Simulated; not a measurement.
Program: an electronic-structure code.

Input:

```yaml
crystal:
  periodic: [false, false, false]
  atoms:
    - { symbol: Ge, position_ang: [-0.116269, 0.237295, -0.150647] }
    - { symbol: F, position_ang: [-0.250191, 0.132546, 1.57675] }
    - { symbol: H, position_ang: [1.329335, 0.0932, -0.568546] }
    - { symbol: H, position_ang: [-0.798754, 1.550773, -0.506189] }
    - { symbol: Cl, position_ang: [-1.340688, -1.337647, -0.954373] }
    - { symbol: O, position_ang: [1.101111, -2.18122, 1.065361] }
    - { symbol: H, position_ang: [0.405906, -2.772552, 0.781042] }
    - { symbol: H, position_ang: [0.727751, -1.723693, 1.819001] }
basis:
  gaussian: { orbitals: def2-SVP }
hamiltonian:
  xc: { name: BHLYP }
  dispersion: d4
neb:
  order_check: false
  images: 5
  f_tol: 0.5
  max_iterations: 8
  final_atoms:
    - { symbol: Ge, position_ang: [-0.06918534, -0.39918706, -0.31206027] }
    - { symbol: F, position_ang: [0.98892854, 0.12492039, 2.31361326] }
    - { symbol: H, position_ang: [1.27498319, 0.17703388, -0.71191585] }
    - { symbol: H, position_ang: [-1.11285741, 0.56852454, 0.20966736] }
    - { symbol: Cl, position_ang: [-0.9025836, -1.4131586, -2.03174347] }
    - { symbol: O, position_ang: [0.17573166, -1.70939575, 0.87508221] }
    - { symbol: H, position_ang: [-0.07967315, -2.58651814, 0.59605712] }
  initial_path: idpp
```

Command:

```bash
$ dft run input.yaml --threads 2 --pin off --max-ram 3072MiB --backend cpu --events-out ev --progress --plain --runs-dir out
```

Question: What does the program answer?

Answer: The program refused the input.

```
Error: invalid value for `neb.final_atoms`: lists 7 atoms but crystal.atoms has 8 — the final endpoint must contain the same atoms in the same order
```

Cost: the BHLYP-D4/def2-SVP path search behind this (8 atoms in its input) lasted 0.03 s of wall time on 2 threads of Arm Neoverse N1. The host was shared, so the time is rough. The program was a development build.
